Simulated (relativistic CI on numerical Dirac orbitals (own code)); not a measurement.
## Radial parameters of Cn LXXXIX

These numbers are calculated, not measured: Dirac-Coulomb-Breit CI, KLI orbitals optimised for each configuration, model QED, unscaled Slater integrals (own radial code, finite nucleus).

Slater integrals F^k, G^k are unscaled and averaged over j, outside the closed core [Ne]; ζ comes from projecting the Hamiltonian with its Breit term on Σ l·s of the shell.

- 3s2 3p6 3d6: F^2(3d,3d) = 993740, F^4(3d,3d) = 641360, ζ(3d) = 1.5904e+06 cm⁻¹; <r>(3d) = 0.1024, <r^2>(3d) = 0.01217 (bohr units).
- 3s2 3p5 3d7: ζ(3p) = 1.5097e+07, F^2(3d,3d) = 993180, F^4(3d,3d) = 640980, F^2(3p,3d) = 875030, G^1(3p,3d) = 939250, G^3(3p,3d) = 620330, ζ(3d) = 1.5841e+06 cm⁻¹; <r>(3p) = 0.1097, <r^2>(3p) = 0.01419, <r>(3d) = 0.1025, <r^2>(3d) = 0.01218 (bohr units).
- 3s2 3p4 3d8: F^2(3p,3p) = 850890, ζ(3p) = 1.5099e+07, F^2(3d,3d) = 992590, F^4(3d,3d) = 640570, F^2(3p,3d) = 874790, G^1(3p,3d) = 939350, G^3(3p,3d) = 620280, ζ(3d) = 1.5778e+06 cm⁻¹; <r>(3p) = 0.1097, <r^2>(3p) = 0.0142, <r>(3d) = 0.1025, <r^2>(3d) = 0.01219 (bohr units).

Give the Racah parameters of the d shell in 3s2 3p6 3d6.

B = F²/49 − 5F⁴/441 = 13009 cm⁻¹ and C = 35F⁴/441 = 50902 cm⁻¹.

Averages of the first 10 configurations, taken without configuration mixing, which lowers the lowest level and can move excited configurations by several eV; other configurations of the list can lie among them:

```
 Configuration  Parity  States  Average energy above the lowest level (eV)
   3s2 3p6 3d6    even     210                                       804.3
   3s2 3p5 3d7     odd     720                                      2637.9
   3s2 3p4 3d8    even     675                                      4485.7
    3s 3p6 3d7    even     240                                      4963.9
       3p6 3d8    even      45                                      9143.7
3s2 3p6 3d5 4s    even     504                                      5269.3
    3s 3p5 3d8     odd     540                                      6794.6
3s2 3p6 3d5 4p     odd    1512                                      6160.2
3s2 3p6 3d5 4d    even    2520                                      6876.0
3s2 3p4 3d7 4s    even    3600                                      8923.3
```

Time and hardware: the calculation behind this took 3.3 s (wall time) on one thread (processor not recorded).
